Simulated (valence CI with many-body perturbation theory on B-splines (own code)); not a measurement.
The numbers below are computed, except where a source is named.
# Bh91+: input, log and results

Method: relativistic CI+MBPT: six valence electrons over a frozen Dirac-Fock core [Ne], radial functions for each j: 9 s, 9 p, 8 d, 6 f, 3 g, 1 h, with the one-electron correlation potential Σ1 (screened to all orders), the two-electron term Σ2, the three-electron term Σ3, Breit, model QED; selected single and double excitations, second order for the rest, scaled by the run's own slope (own B-spline code, finite nucleus).

Command, and the settings that its task file holds:

```sh
python run_cv.py task.json out
```

```
atom Bh  Z=107  mass_number=270  rms_radius_fm=5.9733
core [Ne]
valence 3s2 3p4
avg = 1
basis = M
breit = 1
cap = 60000
capref = 1200
cscale = 1
de = 0.0
dress = 0
eps = 2e-08
extrap = 1
h = 0.27
hh = 1
l2 = 3
lcore = 6
maxit = 60
n2 = 5
natural = 1
nlev = 35
nno = [5, 5, 5, 4, 2, 1]
nroot = 26
nsp = [4, 4, 3, 2, 1, 0]
pt2 = 1
qed = 1
rpa = 1
s1 = 1
s2 = 1
s3 = 1
screen = 1
tol = 2e-05
whole = 1
```

**Question.** Roughly how long does this run take on one core of Intel(R) Xeon(R) Processor @ 2.30GHz, and how much memory?

**Answer.** 5.7 min on 1 thread of Intel(R) Xeon(R) Processor @ 2.30GHz, with other jobs on the host, peak memory 1.7 GiB.

Log. The first blocks belong to the next ion, which gives the ionisation energy. Fields: 2J, parity (1 odd), roots, reference size, generating configurations, candidates as configurations/state functions, variational space P, stored matrix elements, Davidson steps; e2 is the range of second-order energies in hartree. The first line gives the box (bohr), its intervals, the orbitals and the steps of their self-consistent field. Window is the range of levels sought, series limit the energy at which the first omitted orbital would enter, core excitation an estimate of the first excitation out of the core, left out the lowest levels not solved, and shifts from estimates the range by which levels moved from their first estimate, all in cm⁻¹.

```
rmax 1.2 intervals 53 orbitals 63 references ['3s2 3p4', '3s2 3p3 3d', '3s 3p5', '3s2 3p2 3d2', '3s 3p4 3d'] scf 3 t 1.2
2J=3 par=1 roots 2 ref 33 generators 2 cand 6159/25898 P 1636/5998 nnz 5.1e+06 it 5
2J=3 par=1 roots 2 ref 33 generators 7 cand 16224/139327 P 3851/16954 nnz 3.6e+07 it 5
   second order: generators 12 cand 21009/210410 e2 -0.00011 -0.00006
reference levels 606, estimated 189, window 24126539 1/cm; series limit 87976155, core excitation 136451428
2J=4 par=0 roots 11 ref 47 generators 11 cand 34557/597248 P 2071/12000 nnz 1e+07 it 9
2J=4 par=0 roots 11 ref 47 generators 17 cand 40183/823294 P 7298/60000 nnz 1.9e+08 it 10
   second order: generators 30 cand 50560/1059372 e2 -0.00678 -0.00185
2J=0 par=0 roots 5 ref 18 generators 7 cand 25305/123664 P 4694/11999 nnz 7.5e+06 it 5
2J=0 par=0 roots 5 ref 18 generators 13 cand 31925/167113 P 12570/41382 nnz 7.8e+07 it 6
   second order: generators 25 cand 34116/212568 e2 -0.00018 -0.00002
2J=4 par=1 roots 8 ref 102 generators 9 cand 33716/660356 P 1827/11999 nnz 1.3e+07 it 8
2J=4 par=1 roots 8 ref 102 generators 16 cand 42083/835818 P 6028/54859 nnz 1.9e+08 it 8
   second order: generators 24 cand 42127/924319 e2 -0.00518 -0.00262
2J=6 par=1 roots 6 ref 95 generators 6 cand 24021/511077 P 1833/11996 nnz 1.3e+07 it 5
2J=6 par=1 roots 6 ref 95 generators 13 cand 36858/911896 P 5543/53275 nnz 1.9e+08 it 6
   second order: generators 21 cand 41700/1045585 e2 -0.00489 -0.00308
2J=2 par=1 roots 8 ref 81 generators 7 cand 25888/329351 P 2298/12000 nnz 1.1e+07 it 9
2J=2 par=1 roots 8 ref 81 generators 16 cand 40581/587146 P 7872/58986 nnz 2.1e+08 it 9
   second order: generators 25 cand 45305/795759 e2 -0.00203 -0.00110
2J=0 par=1 roots 4 ref 31 generators 6 cand 24706/129676 P 4038/12000 nnz 8.9e+06 it 5
2J=0 par=1 roots 4 ref 31 generators 12 cand 32208/188103 P 11919/45538 nnz 1e+08 it 5
   second order: generators 18 cand 29180/172925 e2 -0.00016 -0.00003
2J=8 par=1 roots 5 ref 68 generators 6 cand 26829/549887 P 1929/12000 nnz 1.2e+07 it 5
2J=8 par=1 roots 5 ref 68 generators 12 cand 36029/873802 P 5901/55925 nnz 1.9e+08 it 5
   second order: generators 17 cand 39637/999106 e2 -0.00532 -0.00274
2J=6 par=0 roots 5 ref 35 generators 5 cand 24851/521259 P 1584/11986 nnz 1.3e+07 it 5
2J=6 par=0 roots 5 ref 35 generators 8 cand 32595/755596 P 5134/54504 nnz 2.1e+08 it 6
   second order: generators 16 cand 40373/882490 e2 -0.00456 -0.00318
2J=8 par=0 roots 5 ref 26 generators 7 cand 28644/610380 P 2162/11995 nnz 1.1e+07 it 5
2J=8 par=0 roots 5 ref 26 generators 10 cand 34027/812519 P 6685/59963 nnz 1.9e+08 it 5
   second order: generators 21 cand 39031/1009029 e2 -0.00873 -0.00257
2J=2 par=0 roots 8 ref 32 generators 8 cand 32775/411955 P 1973/11994 nnz 1.2e+07 it 9
2J=2 par=0 roots 8 ref 32 generators 13 cand 39372/567642 P 7397/58094 nnz 2e+08 it 10
   second order: generators 21 cand 40879/585079 e2 -0.00259 -0.00117
2J=10 par=1 roots 2 ref 38 generators 4 cand 23376/481643 P 1643/11957 nnz 1.4e+07 it 5
2J=10 par=1 roots 2 ref 38 generators 8 cand 30279/683996 P 4421/51481 nnz 2e+08 it 5
   second order: generators 11 cand 33395/799806 e2 -0.00560 -0.00249
left out: unestimated 29189381, estimated 25511507, shifts from estimates -327 to 132
operators 0.5
```

The Davidson iterations converged.

No measured spectrum was set against this ion. As an estimate, large intervals hold to a few tenths of a per cent, small ones and those within an open d or f shell to about a per cent. Among the levels kept, up to 1500 cm⁻¹ of a level comes from second order outside the variational space, and about a tenth of that is noise between levels of different J, which matters for small intervals.

```
Valence energy                            : -3632.283 hartree
Ionisation energy                         : 14312 eV (NIST: 14300 ± 300 eV (theoretical))
Reference configurations for the orbitals : 3s2 3p4, 3s2 3p3 3d, 3s 3p5, 3s2 3p2 3d2, 3s 3p4 3d
Radial orbitals                           : 63
Box radius                                : 1.246 bohr
Largest variational space                 : 60000
Lowest levels                             : (3s^2 3p1/2^2 3p3/2^2) J=2 0.0, (3s^2 3p1/2^2 3p3/2^2) J=0 32.3, (3s^2 3p1/2^2 3p3/2 3d3/2) J=2 381.9, (3s^2 3p1/2^2 3p3/2 3d3/2) J=3 395.9, (3s^2 3p1/2^2 3p3/2 3d3/2) J=1 396.9, (3s^2 3p1/2^2 3p3/2 3d3/2) J=0 397.6, (3s^2 3p1/2^2 3d3/2^2) J=2 780.6, (3s^2 3p1/2^2 3d3/2^2) J=0 823.3, (3s^2 3p1/2^2 3p3/2 3d5/2) J=4 824.2, (3s^2 3p1/2^2 3p3/2 3d5/2) J=2 839.8, (3s^2 3p1/2^2 3p3/2 3d5/2) J=3 866.5, (3s^2 3p1/2^2 3p3/2 3d5/2) J=1 886.2, (3s^2 3p1/2^2 3d3/2 3d5/2) J=3 1233.0, (3s^2 3p1/2^2 3d3/2 3d5/2) J=2 1250.3 eV
```

Levels are named by their leading jj configuration (3d3/2^4 stands for four electrons in 3d with j = 3/2), which in mixed levels can hold well under half, so a name can repeat and another be missing.
